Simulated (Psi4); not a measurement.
BeCl$_{2}$ (SMILES [Cl][Be][Cl]), singlet, geometry from GFN2-xTB (such geometries of metal compounds can be far from the true shape).

The Psi4 input:
```
memory 2 GB

molecule mol {
0 1
  Be    0.000000    0.000000    0.000000
  Cl    0.000000    0.000000    1.762966
  Cl   -0.000000   -0.000000   -1.762966
}

set basis def2-tzvp
set reference rks

energy('pbe0')
print_variables()
```

Task: Predict the dipole moment from PBE0/def2-TZVP (Psi4).

Result: 0.00 D, by symmetry at any level of theory: the molecule is linear with two equal Be–Cl bonds.

Task: Work out the nuclear repulsion energy for this input from the nuclear charges and positions, on which alone it depends.

Result: 84.1957 Eh
